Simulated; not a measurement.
## Nudged elastic band run: Mo4H2S8O

input.yaml

```yaml
crystal:
  lattice:
    - [6.36, 0.0, 0.0]
    - [-3.18, 5.507922, 0.0]
    - [0.0, 0.0, 16.15]
  atoms:
    - { symbol: Mo, position: [-0.00652275, 0.00428029, 0.13800178] }
    - { symbol: S, position: [0.32753112, 0.17201955, 0.23399128] }
    - { symbol: S, position: [0.32711846, 0.17097892, 0.04148215] }
    - { symbol: Mo, position: [-0.00581476, 0.50461626, 0.13794569] }
    - { symbol: S, position: [0.32744399, 0.67074781, 0.2344577] }
    - { symbol: S, position: [0.32721368, 0.67128996, 0.0412062] }
    - { symbol: Mo, position: [0.49386098, 0.00398561, 0.137976] }
    - { symbol: S, position: [0.82703978, 0.17116452, 0.23459449] }
    - { symbol: S, position: [0.82715136, 0.17107336, 0.04145573] }
    - { symbol: Mo, position: [0.49431241, 0.50521926, 0.13769602] }
    - { symbol: S, position: [0.82723449, 0.67108538, 0.23452881] }
    - { symbol: S, position: [0.82772365, 0.67146416, 0.04131407] }
    - { symbol: O, position: [0.31942788, 0.92874188, 0.4218279] }
    - { symbol: H, position: [0.48177764, 0.98918899, 0.44373037] }
    - { symbol: H, position: [0.33876056, 1.05190684, 0.38195861] }
basis:
  ecutwfc: 420.0
kpoints:
  mp_grid: { grid: [3, 3, 1] }
hamiltonian:
  xc: pbe
  dispersion: d3bj
scf:
  occupations: { method: fermi_dirac, width: 0.05 }
  lower_state_search: "off"
neb:
  images: 7
  f_tol: 0.05
  initial_path: idpp
  max_iterations: 6
  optimiser: lbfgs
  final_atoms:
    - { symbol: Mo, position: [0.03634135, -0.01727858, 0.13363254] }
    - { symbol: S, position: [0.36985072, 0.15014596, 0.2300367] }
    - { symbol: S, position: [0.3694477, 0.14952557, 0.0369687] }
    - { symbol: Mo, position: [0.03639597, 0.48364459, 0.13347601] }
    - { symbol: S, position: [0.36963402, 0.64956666, 0.23009488] }
    - { symbol: S, position: [0.36962316, 0.64998614, 0.03693876] }
    - { symbol: Mo, position: [0.53586606, -0.01709037, 0.13359038] }
    - { symbol: S, position: [0.86958294, 0.15015692, 0.22978808] }
    - { symbol: S, position: [0.86954375, 0.14967543, 0.03715599] }
    - { symbol: Mo, position: [0.5364954, 0.48319643, 0.1333479] }
    - { symbol: S, position: [0.86933464, 0.64944619, 0.23007471] }
    - { symbol: S, position: [0.86979407, 0.64999362, 0.03683892] }
    - { symbol: O, position: [0.01092565, 0.97363196, 0.413304] }
    - { symbol: H, position: [-0.03588227, 1.06685519, 0.37781181] }
    - { symbol: H, position: [0.17865697, 1.0876017, 0.427374] }
  order_check: false
```

Launched with:

```bash
$ dft run input.yaml --threads 2 --pin off --max-ram 5120MiB --backend cpu --events-out ev --progress --plain --runs-dir out
```

Output, in part (warnings, iteration lines):

```
NEB end point (image 0): max|allowed force component| = 2.300e-2 eV/Å (the criterion of neb.relax_end_points is 1.000e-2)
NEB end point (image 8): max|allowed force component| = 2.269e-2 eV/Å (the criterion of neb.relax_end_points is 1.000e-2)
NEB iter   1: max|band force component| = 2.974e0 eV/Å  barrier→ = 0.1628 eV  barrier← = 0.1674 eV  Δτ_max = 0.0519 Å  (94 SCF iters)
NEB iter   2: max|band force component| = 1.983e0 eV/Å  barrier→ = 0.0965 eV  barrier← = 0.1011 eV  Δτ_max = 0.0160 Å  (67 SCF iters)
NEB iter   3: max|band force component| = 5.252e-1 eV/Å  barrier→ = 0.0554 eV  barrier← = 0.0600 eV  Δτ_max = 0.0089 Å  (49 SCF iters)
NEB iter   4: max|band force component| = 3.089e-1 eV/Å  barrier→ = 0.0459 eV  barrier← = 0.0505 eV  CI = image 5  Δτ_max = 0.0049 Å  (48 SCF iters)
NEB iter   5: max|band force component| = 1.978e-1 eV/Å  barrier→ = 0.0408 eV  barrier← = 0.0454 eV  CI = image 5  Δτ_max = 0.0178 Å  (45 SCF iters)
NEB iter   6: max|band force component| = 1.098e-1 eV/Å  barrier→ = 0.0314 eV  barrier← = 0.0360 eV  CI = image 5  Δτ_max = 0.0047 Å  (53 SCF iters)
Error: NEB band did not converge after 6 iterations: max|band force component| = 1.10e-1 eV/Å (threshold 5.0e-2); raise `neb.max_iterations` in a new run, which can start from the last band evaluated (`neb.initial_path`, with `crystal.atoms` and `neb.final_atoms` set to its first and last images), …
```

It did not converge within its limit. The band didn't meet its force threshold, so its energies are provisional: the largest band force was still 0.11 eV/Å, and over the last iterations the top moved between 0.03 and 0.05 eV. Limits of this set-up: slab without dipole correction.

Final band:

| image | path coordinate (Å) | energy (eV) |
| --- | --- | --- |
| 0 | 0.00 | 0.000 |
| 1 | 0.71 | 0.005 |
| 2 | 1.40 | 0.017 |
| 3 | 2.10 | 0.028 |
| 4 | 2.79 | 0.031 |
| 5 | 3.49 | 0.031 |
| 6 | 4.17 | 0.026 |
| 7 | 4.87 | 0.010 |
| 8 | 5.56 | -0.005 |

The run took 11 min on 2 threads of Intel(R) Xeon(R) Processor @ 2.50GHz (Skylake/Cascade Lake), with other jobs on the host, peak memory 1.6 GiB.
